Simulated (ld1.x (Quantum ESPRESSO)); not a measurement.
**Scattering properties, PAW potential for Er**

ld1.x (Quantum ESPRESSO) 7.5 input, shortened:

```
&input
   title='Er', zed=68., rel=1, dft='PW91', iswitch=3,
   config='[Xe] 4f12 5d0 6s1 6p0'
 /
 &inputp
   pseudotype=3, lpaw=.true., tm=.true., lloc=-2, rcloc=2.05,
   nlcc=.true., new_core_ps=.true.,
   which_augfun='GAUSS', rmatch_augfun=0.65
 /
8
5S  1  0   2.00   0.00  2.00  2.20  0.0
6S  2  0   1.00   0.00  2.00  2.20  0.0
5P  2  1   6.00   0.00  1.95  2.10  0.0
6P  3  1   0.00   0.00  1.95  2.10  0.0
5D  3  2   0.00   0.00  1.85  2.25  0.0
5D  3  2   0.00  -0.17  1.85  2.25  0.0
4F  4  3  12.00   0.00  0.75  0.90  0.0
4F  4  3   0.00   0.95  0.75  0.90  0.0
 &test
   configts(1)='4f12 5s2 5p6 5d0 6s1 6p0'
 /
```

The phase is arctan(r·u′/u) with u = r·R(r), unwrapped; energies in Ry, scanned from -6 to 5 Ry. A pole is an energy at which the radial function vanishes at the test radius. The pseudo phase is shifted by a multiple of π to meet the all-electron one at the reference energy, and phase errors are pseudo minus all-electron; the curves can meet again beyond the range given. Levels narrower than the energy grid can be missing from the lists of poles.

Question: For each channel, where are the poles, and over which energies does the pseudopotential scatter like the atom?

Answer:

```json
{"channel": "s", "radius (bohr)": "2.46", "reference energy (Ry)": "-0.67", "poles, all-electron": "-4.16, 4.17", "poles, pseudo": "-4.16, 4.04", "unbroken range about the reference energy with phases within 0.05 rad": "the whole range", "phase error 1 Ry above the reference energy (rad)": "+0.001"}
{"channel": "p", "radius (bohr)": "2.46", "reference energy (Ry)": "-0.40", "poles, all-electron": "-2.03", "poles, pseudo": "-2.03", "unbroken range about the reference energy with phases within 0.05 rad": "the whole range", "phase error 1 Ry above the reference energy (rad)": "-0.001"}
{"channel": "d", "radius (bohr)": "2.46", "reference energy (Ry)": "-0.49", "poles, all-electron": "0.95", "poles, pseudo": "0.95", "unbroken range about the reference energy with phases within 0.05 rad": "the whole range", "phase error 1 Ry above the reference energy (rad)": "-0.000"}
{"channel": "f", "radius (bohr)": "2.46", "reference energy (Ry)": "-0.72", "poles, all-electron": "-0.66, 4.64", "poles, pseudo": "-0.66, 4.70", "unbroken range about the reference energy with phases within 0.05 rad": "the whole range", "phase error 1 Ry above the reference energy (rad)": "-0.000"}
```

Phases in the d channel:

```tsv
E (Ry)	all-electron	pseudo
-6.00	1.393	1.393
-5.74	1.388	1.388
-5.48	1.383	1.383
-5.22	1.378	1.378
-4.96	1.372	1.372
-4.70	1.365	1.365
-4.44	1.358	1.358
-4.18	1.349	1.349
-3.92	1.340	1.340
-3.66	1.329	1.329
-3.40	1.317	1.317
-3.14	1.302	1.302
-2.88	1.285	1.285
-2.62	1.264	1.264
-2.36	1.238	1.238
-2.10	1.204	1.203
-1.84	1.157	1.157
-1.58	1.090	1.090
-1.32	0.985	0.985
-1.06	0.799	0.799
-0.80	0.422	0.422
-0.54	-0.270	-0.271
-0.28	-0.893	-0.893
-0.02	-1.208	-1.208
0.24	-1.370	-1.370
0.50	-1.467	-1.467
0.76	-1.533	-1.533
1.02	-1.583	-1.583
1.28	-1.623	-1.623
1.54	-1.658	-1.659
1.80	-1.692	-1.692
2.06	-1.725	-1.725
2.32	-1.760	-1.760
2.58	-1.799	-1.799
2.84	-1.845	-1.845
3.10	-1.902	-1.903
3.36	-1.979	-1.980
3.62	-2.089	-2.091
3.88	-2.260	-2.263
4.14	-2.547	-2.550
4.40	-3.009	-3.010
4.66	-3.544	-3.542
4.92	-3.932	-3.929
```

Cost: the calculation behind this took 2.5 s of wall time on one thread (processor not recorded).
